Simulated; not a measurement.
Species: Cf XCVI. Configuration: [He] 2s1 (the NIST ground configuration). All-electron calculation, scalar-relativistic Kohn-Sham, exchange-only LDA, spin-polarised, spherical densities, point nucleus; open shells are filled with parallel spins first (spin-orbit coupling, left out, can overturn this in heavy ions). Program: a radial shooting solver on a logarithmic mesh with Libxc functionals.

Normalised radial functions P(r) = r R(r), r in bohr:

| r | 2s up | 2s down |
|---|---|---|
| 0.0007413 | 1.2377 | 1.2378 |
| 0.000891 | 1.3815 | 1.3816 |
| 0.001071 | 1.5360 | 1.5360 |
| 0.001287 | 1.6995 | 1.6996 |
| 0.001547 | 1.8695 | 1.8696 |
| 0.001875 | 2.0491 | 2.0492 |
| 0.002254 | 2.2169 | 2.2169 |
| 0.002709 | 2.3715 | 2.3715 |
| 0.003256 | 2.5010 | 2.5010 |
| 0.003914 | 2.5899 | 2.5900 |
| 0.004705 | 2.6190 | 2.6190 |
| 0.005656 | 2.5651 | 2.5650 |
| 0.006798 | 2.4022 | 2.4019 |
| 0.008171 | 2.1033 | 2.1027 |
| 0.009822 | 1.6442 | 1.6433 |
| 0.01181 | 1.0090 | 1.0076 |
| 0.01419 | 0.1977 | 0.1958 |
| 0.0172 | -0.8089 | -0.8112 |
| 0.02067 | -1.8649 | -1.8674 |
| 0.02484 | -2.9101 | -2.9121 |
| 0.02986 | -3.8121 | -3.8129 |
| 0.0359 | -4.4252 | -4.4242 |
| 0.04315 | -4.6259 | -4.6233 |
| 0.05186 | -4.3592 | -4.3564 |
| 0.06234 | -3.6762 | -3.6748 |
| 0.07494 | -2.7373 | -2.7384 |
| 0.09007 | -1.7661 | -1.7693 |
| 0.1083 | -0.9636 | -0.9674 |
| 0.1301 | -0.4313 | -0.4342 |
| 0.1564 | -0.1525 | -0.1541 |

2s up: eigenvalue -38415 eV, 1 radial node at r = 0.0148 bohr, <r> = 0.0501 bohr, 90 % of the charge inside 0.0782 bohr. 2s down (empty): eigenvalue -38244 eV, 1 radial node at r = 0.0148 bohr, <r> = 0.0501 bohr, 90 % of the charge inside 0.0783 bohr.

Time and hardware: the calculation behind this needed 0.04 s (wall time) on one thread (processor not recorded).
